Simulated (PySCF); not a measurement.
Isomers of C7H13OPSi.

All values: PBE0/pcSseg-1 (PySCF) at GFN2-xTB geometries, gas phase, one conformer each.

(1) Rank by HOMO energy, lowest first.
A. `[O:1]=[P@@:2]1([CH:3]2[CH2:4][CH2:5]2)[CH:6]=[C:7]([SiH3:8])[CH2:9][CH2:10]1` with O1–P2–C3–C4 31°, P2–C3–C4–C5 -106°, O1–P2–C6–C7 133°, C6–C7–C9–C10 -17°, C7–C9–C10–P2 23°
B. `[CH3:1][CH2:2][P:3]([CH2:4][SiH3:5])[c:6]1[cH:7][cH:8][o:9][cH:10]1` with C1–C2–P3–C4 76°, C2–P3–C4–Si5 165°, C2–P3–C6–C7 -57°
C. `[CH3:1][O:2]/[C:3]([SiH3:4])=[P:5]/[C:6]1=[CH:7][CH2:8][CH2:9][CH2:10]1` with C1–O2–C3–Si4 -179°, C3–P5–C6–C7 -58°, C6–C7–C8–C9 -11°, C7–C8–C9–C10 18°, C8–C9–C10–C6 -20°, P5–C6–C10–C9 -173°
D. `[CH2:1]=[C:2]([CH:3]1[CH2:4][CH2:5]1)[Si@:6]1([PH2:7])[CH2:8][CH2:9][O:10]1` with C1–C2–C3–C4 150°, C1–C2–Si6–P7 -112°, C2–Si6–P7–H 21° and 114°
E. `Cc1occ([Si](C)(C)C)p1`

(2) Rank by the lowest IAO charge on any atom, lowest value first.
A. `[O:1]=[P@@:2]1([CH:3]2[CH2:4][CH2:5]2)[CH:6]=[C:7]([SiH3:8])[CH2:9][CH2:10]1` with O1–P2–C3–C4 31°, P2–C3–C4–C5 -106°, O1–P2–C6–C7 133°, C6–C7–C9–C10 -17°, C7–C9–C10–P2 23°
B. `CC(C)(C)c1ocpc1[SiH3]`
C. `[CH3:1][CH2:2][C:3]1=[CH:4][C:5]([SiH3:6])=[CH:7][P@:8]1([CH3:9])=[O:10]` with C1–C2–C3–C4 111°
D. `[CH3:1][O:2]/[C:3]([SiH3:4])=[P:5]/[C:6]1=[CH:7][CH2:8][CH2:9][CH2:10]1` with C1–O2–C3–Si4 -179°, C3–P5–C6–C7 -58°, C6–C7–C8–C9 -11°, C7–C8–C9–C10 18°, C8–C9–C10–C6 -20°, P5–C6–C10–C9 -173°
E. `[CH:1]#[C:2][CH2:3][P:4]([CH2:5][SiH3:6])[CH2:7][C:8]([CH3:9])=[O:10]` with C2–C3–P4–C5 -171°, C3–P4–C5–Si6 166°, C3–P4–C7–C8 -46°, P4–C7–C8–C9 109°
F. `[CH2:1]=[CH:2][CH2:3][C:4](=[CH2:5])[Si@@:6]1([PH2:7])[CH2:8][CH2:9][O:10]1` with C1–C2–C3–C4 100°, C2–C3–C4–C5 116°, C3–C4–Si6–P7 -43°, C4–Si6–P7–H -36° and -128°

(3) Rank by the highest Hirshfeld charge on any atom, highest value first.
A. `Cc1coc([Si](C)(C)C)p1`
B. `[CH2:1]=[CH:2][CH2:3][C:4](=[CH2:5])[Si@@:6]1([PH2:7])[CH2:8][CH2:9][O:10]1` with C1–C2–C3–C4 100°, C2–C3–C4–C5 116°, C3–C4–Si6–P7 -43°, C4–Si6–P7–H -36° and -128°
C. `[CH:1]#[C:2][CH2:3][P:4]([CH2:5][SiH3:6])[CH2:7][C:8]([CH3:9])=[O:10]` with C2–C3–P4–C5 -171°, C3–P4–C5–Si6 166°, C3–P4–C7–C8 -46°, P4–C7–C8–C9 109°
D. `[CH3:1][CH2:2][C:3]1=[CH:4][C:5]([SiH3:6])=[CH:7][P@:8]1([CH3:9])=[O:10]` with C1–C2–C3–C4 111°
E. `p1c(C)oc(c1)[Si](C)(C)C`
F. `c1(c(C(C)(C)C)ocp1)[SiH3]`

Results:

(1) A (-7.44 eV), D (-7.03 eV), B (-6.70 eV), E (-6.51 eV), C (-6.22 eV).

(2) A (-0.918 e), C (-0.903 e), E (-0.731 e), F (-0.670 e), B (-0.558 e), D (-0.290 e).

(3) D (+0.429 e), E (+0.408 e), A (+0.397 e), B (+0.386 e), C (+0.307 e), F (+0.297 e).

All values together:

| SMILES | μ (D) | HOMO (eV) | LUMO (eV) | lowest IAO charge (e) | highest IAO charge (e) | lowest Hirshfeld charge (e) | highest Hirshfeld charge (e) |
| --- | --- | --- | --- | --- | --- | --- | --- |
| Cc1coc([Si](C)(C)C)p1 | 1.03 | -6.60 | -0.92 | -0.721 (C) | +1.073 (Si) | -0.218 (C) | +0.397 (Si) |
| C=CCC(=C)[Si@@]1(P)CCO1 | 1.45 | -7.11 | -0.67 | -0.670 (O) | +1.068 (Si) | -0.262 (O) | +0.386 (Si) |
| CCC1=CC([SiH3])=C[P@]1(C)=O | 3.78 | -6.94 | -2.02 | -0.903 (O) | +1.512 (P) | -0.395 (O) | +0.429 (P) |
| CO/C([SiH3])=P/C1=CCCC1 | 0.41 | -6.22 | -1.20 | -0.290 (O) | +0.603 (Si) | -0.091 (O) | +0.288 (Si) |
| C=C(C1CC1)[Si@]1(P)CCO1 | 1.70 | -7.03 | -0.34 | -0.669 (O) | +1.060 (Si) | -0.258 (O) | +0.394 (Si) |
| Cc1oc([Si](C)(C)C)cp1 | 1.59 | -6.40 | -0.60 | -0.721 (C) | +1.074 (Si) | -0.218 (C) | +0.408 (Si) |
| O=[P@@]1(C2CC2)C=C([SiH3])CC1 | 4.05 | -7.44 | -0.91 | -0.918 (O) | +1.516 (P) | -0.398 (O) | +0.427 (P) |
| CCP(C[SiH3])c1ccoc1 | 1.62 | -6.70 | 0.11 | -0.723 (C) | +0.603 (Si) | -0.205 (C) | +0.299 (Si) |
| Cc1occ([Si](C)(C)C)p1 | 1.03 | -6.51 | -0.65 | -0.722 (C) | +1.079 (Si) | -0.219 (C) | +0.402 (Si) |
| C[C@H]1C=C[P@](=O)(C[SiH3])C=C1 | 5.02 | -7.54 | -0.94 | -0.928 (O) | +1.537 (P) | -0.408 (O) | +0.414 (P) |
| C#CCP(C[SiH3])CC(C)=O | 1.72 | -6.75 | -0.70 | -0.731 (C) | +0.599 (Si) | -0.221 (O) | +0.307 (Si) |
| CC(C)(C)c1ocpc1[SiH3] | 1.93 | -6.74 | -0.81 | -0.558 (C) | +0.599 (Si) | -0.189 (C) | +0.297 (Si) |

Conformers: `[CH2:1]=[CH:2][CH2:3][C:4](=[CH2:5])[Si@@:6]1([PH2:7])[CH2:8][CH2:9][O:10]1` with C1–C2–C3–C4 100°, C2–C3–C4–C5 116°, C3–C4–Si6–P7 -43°, C4–Si6–P7–H -36° and -128°; `[CH3:1][CH2:2][C:3]1=[CH:4][C:5]([SiH3:6])=[CH:7][P@:8]1([CH3:9])=[O:10]` with C1–C2–C3–C4 111°; `[CH3:1][O:2]/[C:3]([SiH3:4])=[P:5]/[C:6]1=[CH:7][CH2:8][CH2:9][CH2:10]1` with C1–O2–C3–Si4 -179°, C3–P5–C6–C7 -58°, C6–C7–C8–C9 -11°, C7–C8–C9–C10 18°, C8–C9–C10–C6 -20°, P5–C6–C10–C9 -173°; `[CH2:1]=[C:2]([CH:3]1[CH2:4][CH2:5]1)[Si@:6]1([PH2:7])[CH2:8][CH2:9][O:10]1` with C1–C2–C3–C4 150°, C1–C2–Si6–P7 -112°, C2–Si6–P7–H 21° and 114°; `[O:1]=[P@@:2]1([CH:3]2[CH2:4][CH2:5]2)[CH:6]=[C:7]([SiH3:8])[CH2:9][CH2:10]1` with O1–P2–C3–C4 31°, P2–C3–C4–C5 -106°, O1–P2–C6–C7 133°, C6–C7–C9–C10 -17°, C7–C9–C10–P2 23°; `[CH3:1][CH2:2][P:3]([CH2:4][SiH3:5])[c:6]1[cH:7][cH:8][o:9][cH:10]1` with C1–C2–P3–C4 76°, C2–P3–C4–Si5 165°, C2–P3–C6–C7 -57°; `[CH3:1][C@H:2]1[CH:3]=[CH:4][P@:5](=[O:6])([CH2:7][SiH3:8])[CH:9]=[CH:10]1` with C4–P5–C7–Si8 -167°, C1–C2–C3–C4 160°, C3–C4–P5–O6 -148°, C4–P5–C9–C10 24°, C1–C2–C10–C9 -160°; `[CH:1]#[C:2][CH2:3][P:4]([CH2:5][SiH3:6])[CH2:7][C:8]([CH3:9])=[O:10]` with C2–C3–P4–C5 -171°, C3–P4–C5–Si6 166°, C3–P4–C7–C8 -46°, P4–C7–C8–C9 109°.

Cost: 12 timed runs behind this (PBE0/pcSseg-1 NMR shielding; inputs of 23 atoms) needed 50 s to 3.9 min of wall time each (median 87 s), on one thread of various Arm Neoverse and Intel Xeon processors (where recorded). Some hosts were shared, so the times are rough.
